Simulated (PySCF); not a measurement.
Al2Br2F4, charge +2, singlet, geometry from GFN2-xTB of the parent state (such geometries of metal compounds can be far from the true shape) (a state made from the parent by changing its charge); DF-HF/cc-pVDZ (PySCF).

Here is a job for PySCF.
```python
from pyscf import gto, scf

mol = gto.M(
    atom='''
Al    1.55810956   -0.00134451    0.00036310
Al   -1.55809240    0.00136709    0.00731589
Br    0.00155530    1.81553385   -0.01098241
F     2.26190107    0.00238496    1.47426211
F     2.27338087   -0.00628316   -1.46799452
Br   -0.00158050   -1.81556702   -0.00029714
F    -2.25529235    0.00631564    1.48434075
F    -2.27991639   -0.00232106   -1.45783533
''',
    basis='cc-pvdz',
    charge=2,
    verbose=4,
)

mf = scf.RHF(mol)
mf = mf.density_fit(auxbasis='def2-universal-jkfit')
mf.kernel()
```

The log (banner, timings and long lists left out):

```
PySCF version 2.14.0

[INPUT] verbose = 4
[INPUT] num. atoms = 8
[INPUT] num. electrons = 130
[INPUT] charge = 2
[INPUT] spin (= nelec alpha-beta = 2S) = 0
[INPUT] symmetry False subgroup None
[INPUT] Mole.unit = angstrom
[INPUT] Symbol           X                Y                Z      unit          X                Y                Z       unit  Magmom
[INPUT]  1 Al     1.558109560000  -0.001344510000   0.000363100000 AA    2.944400340467  -0.002540755672   0.000686159556 Bohr   0.0
[INPUT]  2 Al    -1.558092400000   0.001367090000   0.007315890000 AA   -2.944367912766   0.002583425688   0.013825028457 Bohr   0.0
[INPUT]  3 Br     0.001555300000   1.815533850000  -0.010982410000 AA    0.002939091042   3.430861746377  -0.020753747088 Bohr   0.0
[INPUT]  4 F      2.261901070000   0.002384960000   1.474262110000 AA    4.274373543161   0.004506921218   2.785951623723 Bohr   0.0
[INPUT]  5 F      2.273380870000  -0.006283160000  -1.467994520000 AA    4.296067221125  -0.011873451597  -2.774107595162 Bohr   0.0
[INPUT]  6 Br    -0.001580500000  -1.815567020000  -0.000297140000 AA   -0.002986712140  -3.430924428593  -0.000561513221 Bohr   0.0
[INPUT]  7 F     -2.255292350000   0.006315640000   1.484340750000 AA   -4.261884872327   0.011934829901   2.804997493031 Bohr   0.0
[INPUT]  8 F     -2.279916390000  -0.002321060000  -1.457835330000 AA   -4.308417564007  -0.004386167719  -2.754909508415 Bohr   0.0

nuclear repulsion = 1295.25270999857
number of shells = 42
number of NR pGTOs = 340
number of NR cGTOs = 146
basis = cc-pvdz
ecp = {}

******** <class 'pyscf.df.df_jk.DFRHF'> ********
method = DFRHF
initial guess = minao
damping factor = 0
level_shift factor = 0
DIIS = <class 'pyscf.scf.diis.CDIIS'>
diis_start_cycle = 1
diis_space = 8
diis_damp = 0
SCF conv_tol = 1e-09
SCF conv_tol_grad = None
SCF max_cycles = 50
direct_scf = False
Set gradient conv threshold to 3.16228e-05
Initial guess from minao.
******** <class 'pyscf.df.df.DF'> ********
auxbasis = def2-universal-jkfit
init E= -6025.19106097336
  HOMO = -0.430318962715667  LUMO = -0.418718628357304  gap/eV = 0.31566
cycle= 1 E= -6025.267717825  delta_E= -0.0767  |g|= 1.19  |ddm|=  2.5
  HOMO = -0.876422928602677  LUMO = -0.820636098292442  gap/eV = 1.51804
cycle= 2 E= -6025.43789215249  delta_E= -0.17  |g|=    1  |ddm|= 1.75
  HOMO = -0.895048982880268  LUMO = -0.74328689519025  gap/eV = 4.12966
cycle= 3 E= -6025.62493298485  delta_E= -0.187  |g|= 0.114  |ddm|= 0.71
  HOMO = -0.870059432321387  LUMO = -0.712120094102803  gap/eV = 4.29775
cycle= 4 E= -6025.62865207428  delta_E= -0.00372  |g|= 0.0273  |ddm|= 0.109
  HOMO = -0.871349495505827  LUMO = -0.71256530374666  gap/eV = 4.32074
cycle= 5 E= -6025.62929420847  delta_E= -0.000642  |g|= 0.011  |ddm|= 0.0509
  HOMO = -0.87135580560267  LUMO = -0.713091359432183  gap/eV = 4.30659
cycle= 6 E= -6025.6294999561  delta_E= -0.000206  |g|= 0.00568  |ddm|= 0.0315
  HOMO = -0.871180592269282  LUMO = -0.713096182233431  gap/eV = 4.30170
cycle= 7 E= -6025.62956680412  delta_E= -6.68e-05  |g|= 0.00189  |ddm|= 0.0236
  HOMO = -0.871214688957465  LUMO = -0.713231982456029  gap/eV = 4.29893
cycle= 8 E= -6025.62957303785  delta_E= -6.23e-06  |g|= 0.000578  |ddm|= 0.00812
  HOMO = -0.871184078670953  LUMO = -0.713235654217788  gap/eV = 4.29800
cycle= 9 E= -6025.62957333557  delta_E= -2.98e-07  |g|= 0.000295  |ddm|= 0.00129
  HOMO = -0.871173388957466  LUMO = -0.713236007009538  gap/eV = 4.29770
cycle= 10 E= -6025.62957344841  delta_E= -1.13e-07  |g|= 0.000167  |ddm|= 0.000609
  HOMO = -0.871179358893592  LUMO = -0.713244389134454  gap/eV = 4.29763
cycle= 11 E= -6025.62957355067  delta_E= -1.02e-07  |g|= 0.000153  |ddm|= 0.000623
  HOMO = -0.871176934578503  LUMO = -0.713242693728102  gap/eV = 4.29761
cycle= 12 E= -6025.62957368756  delta_E= -1.37e-07  |g|= 0.000138  |ddm|= 0.000925
  HOMO = -0.871171194896001  LUMO = -0.71324083370264  gap/eV = 4.29750
cycle= 13 E= -6025.6295740532  delta_E= -3.66e-07  |g|= 8.35e-05  |ddm|= 0.0033
  HOMO = -0.871171285485177  LUMO = -0.71324334283328  gap/eV = 4.29744
cycle= 14 E= -6025.6295742195  delta_E= -1.66e-07  |g|= 3.04e-05  |ddm|= 0.00354
  HOMO = -0.871170017020258  LUMO = -0.713243303733416  gap/eV = 4.29740
cycle= 15 E= -6025.62957422434  delta_E= -4.84e-09  |g|= 2.28e-05  |ddm|= 0.000547
  HOMO = -0.871169424550281  LUMO = -0.713243402055917  gap/eV = 4.29739
cycle= 16 E= -6025.62957422485  delta_E= -5.18e-10  |g|= 4.07e-06  |ddm|= 0.000167
  HOMO = -0.87116966524578  LUMO = -0.713243648866096  gap/eV = 4.29739
Extra cycle  E= -6025.62957422486  delta_E= -5.46e-12  |g|= 3.2e-06  |ddm|= 8.24e-06
converged SCF energy = -6025.62957422486
```
